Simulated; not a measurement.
Q: These are the eigenvalues of the occupied orbitals of an atom or ion with whole-number occupations (eV). All-electron calculation, Dirac Kohn-Sham, PBE, spin-unpolarised, spherical densities, finite nucleus; Fermi nuclear charge, rms radius of each element as measured or else 0.836 A^(1/3) + 0.57 fm. Program: a radial shooting solver on a logarithmic mesh with Libxc functionals.

| orbital | eigenvalue |
|---|---|
| 1s1/2 | -115658.7 |
| 2s1/2 | -21613.93 |
| 2p1/2 | -20864.61 |
| 2p3/2 | -17038.09 |
| 3s1/2 | -5467.207 |
| 3p1/2 | -5121.410 |
| 3p3/2 | -4239.840 |
| 3d3/2 | -3683.748 |
| 3d5/2 | -3504.832 |
| 4s1/2 | -1403.582 |
| 4p1/2 | -1246.799 |
| 4p3/2 | -1016.943 |
| 4d3/2 | -764.9858 |
| 4d5/2 | -722.6923 |
| 4f5/2 | -391.7367 |
| 4f7/2 | -380.7161 |
| 5s1/2 | -322.5097 |
| 5p1/2 | -261.4494 |
| 5p3/2 | -206.8888 |
| 5d3/2 | -116.7531 |
| 5d5/2 | -108.5660 |
| 6s1/2 | -57.5451 |
| 6p1/2 | -39.0115 |
| 6p3/2 | -28.9704 |
| 5f5/2 | -14.4205 |
| 6d3/2 | -7.3648 |
| 7s1/2 | -6.8878 |
| 7p1/2 | -3.2521 |

Which element is it, and in what charge state? The configuration may be excited. Open shells, if any, fill j = l - 1/2 first.

A: Z = 92, uranium, charge 0: U in [Rn] 5f1 6d1 7s2 7p2. The list shows which subshells hold electrons but not how many an open one holds; the 1s level, -4250.4 hartree, gives Z - s = 92.2 by -(Z - s)^2/2, which with screening and relativity narrows Z to a few neighbours, and the depths of the outer levels then fix element, charge and occupations together.

Timing: the run behind this took 0.18 s on one thread of Arm Neoverse V2. The host was shared with other jobs.
